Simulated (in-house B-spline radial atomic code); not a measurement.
## Binding energies in Sb

NIST's tabulated ground configuration is [Kr] 4d10 5s2 5p3; each binding energy is the energy of the ion with one electron taken from that subshell, relaxed, less that of the parent. Level of theory: Dirac-Kohn-Sham PBE, spherical fractional occupations, Fermi nucleus of rms radius 4.6802 fm; calculated with a B-spline radial code for spherical atoms. Energies include first-order Breit, QED and recoil terms.

```csv
subshell,X-ray name,binding energy (eV),-ε (eV),relaxation (eV)
1s,K,30536.8,30283.0,-344.1
2s,L1,4656.1,4606.8,-59.7
2p1/2,L2,4374.9,4309.9,-74.9
2p3/2,L3,4121.4,4058.1,-70.1
3s,M1,921.1,903.2,-19.6
3p1/2,M2,800.7,781.8,-20.3
3p3/2,M3,754,735.4,-19.6
3d3/2,M4,542.5,521.1,-21.8
3d5/2,M5,532.9,511.4,-21.6
4s,N1,157.1,148.7,-8.7
4p1/2,N2,115.8,107.7,-8.4
4p3/2,N3,107.1,99.1,-8.2
4d3/2,N4,41.51,34.22,-7.27
4d5/2,N5,40.24,32.98,-7.21
5s,O1,17.01,12.82,-4.22
5p,"O2,3",8.33,4.84,-3.49
```

Relaxation = -ε minus the binding energy without Breit, QED and recoil terms. With a density functional, K lines can miss by some tenths of a per cent, more in light atoms. For a density functional the relaxation so defined is negative, because -ε of a Kohn-Sham level is smaller than the binding energy.

Emission lines follow as differences of binding energies, with λ = 12398.42 eV·Å / E:

```json
{"line": "K-L3", "holes": "1s → 2p3/2", "energy (eV)": "26415.4", "wavelength (Å)": "0.46936"}
{"line": "K-L2", "holes": "1s → 2p1/2", "energy (eV)": "26161.9", "wavelength (Å)": "0.47391"}
{"line": "K-M3", "holes": "1s → 3p3/2", "energy (eV)": "29782.8", "wavelength (Å)": "0.41629"}
{"line": "L3-M5", "holes": "2p3/2 → 3d5/2", "energy (eV)": "3588.5", "wavelength (Å)": "3.455"}
{"line": "L2-M4", "holes": "2p1/2 → 3d3/2", "energy (eV)": "3832.4", "wavelength (Å)": "3.2352"}
{"line": "L1-M3", "holes": "2s → 3p3/2", "energy (eV)": "3902.1", "wavelength (Å)": "3.1774"}
{"line": "L3-M1", "holes": "2p3/2 → 3s", "energy (eV)": "3200.3", "wavelength (Å)": "3.8741"}
{"line": "L2-N4", "holes": "2p1/2 → 4d3/2", "energy (eV)": "4333.4", "wavelength (Å)": "2.8611"}
```

**Question.** What screening constant σ does Moseley's law, E = (3/4)·13.6057 eV·(Z - σ)², need for K-L3?

**Answer.** σ = 0.12.

Moseley's non-relativistic formula needs a falling, then negative, screening constant for heavy elements, because relativity binds the 1s electron more strongly than the formula allows.

**Question.** What does it cost to remove two 3d3/2 electrons?

**Answer.** 1130.9 eV, which is 45.8 eV more than the two single binding energies together.

**Question.** What does it cost to remove both a 2s and a 5s electron?

**Answer.** 4684.1 eV, which is 10.96 eV more than the two single binding energies together.

**Question.** What does it cost to remove both a 3s and a 3p3/2 electron?

**Answer.** 1716 eV, which is 40.86 eV more than the two single binding energies together.

Run times: 30 timed runs behind this needed 0.84 to 1.2 s of wall time each (median 0.99 s), on one thread (processor not recorded).
